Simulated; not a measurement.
The numbers below are computed, except where a source is named.
Species: Cu IX. Configuration: [Ar] 3d3 (the NIST ground configuration).

Level of theory: scalar-relativistic Kohn-Sham, exchange-only LDA, spin-polarised, spherical densities, finite nucleus; open shells are filled with parallel spins first; Fermi nuclear charge, rms radius 3.8823 fm (a radial shooting solver on a logarithmic mesh with Libxc functionals).

Energy parts (eV):
part                   energy
total              -44285.669
kinetic             44986.624
electron-nucleus  -102633.886
Hartree             14901.687
exchange            -1540.093

Orbitals (lengths in bohr, moments of r in powers of bohr; <r^-3> diverges for s and p1/2; r(max) is where P^2 peaks):
| orbital | occ. | eigenvalue (eV) | r(max) | <r^-3> | <1/r> | <r> |
|---|---|---|---|---|---|---|
| 1s up | 1 | -9027.772 | 0.03417 | - | 29.11 | 0.05222 |
| 1s down | 1 | -9027.735 | 0.03417 | - | 29.11 | 0.05222 |
| 2s up | 1 | -1262.075 | 0.1971 | - | 6.313 | 0.2356 |
| 2s down | 1 | -1258.697 | 0.1969 | - | 6.325 | 0.2352 |
| 2p up | 3 | -1117.423 | 0.1584 | 703.0 | 6.200 | 0.2067 |
| 2p down | 3 | -1114.834 | 0.1582 | 705.6 | 6.211 | 0.2063 |
| 3s up | 1 | -295.5690 | 0.5955 | - | 2.147 | 0.6655 |
| 3s down | 1 | -289.8801 | 0.5966 | - | 2.135 | 0.6683 |
| 3p up | 3 | -251.7996 | 0.5922 | 111.2 | 2.038 | 0.6748 |
| 3p down | 3 | -246.1652 | 0.5939 | 109.4 | 2.024 | 0.6787 |
| 3d up | 3 | -181.6509 | 0.5256 | 13.39 | 1.837 | 0.6685 |
| 3d down | 0 | -175.7521 | 0.5290 | 13.19 | 1.822 | 0.6759 |

The highest occupied level is 3d up at -181.65 eV. Summed over all electrons, <r^2> = 6.261 bohr^2, which gives a Langevin (diamagnetic) susceptibility term of -4.96 x 10^-6 cm^3/mol. The spin density at the nucleus is -1.554 e/bohr^3 (1s -0.166, 2s -3.612, 3s 2.224). The electron density at the nucleus is 2.232e+04 e/bohr^3 (large components only).

Cost: the calculation behind this took 0.1 s (wall time) on one thread (processor not recorded).
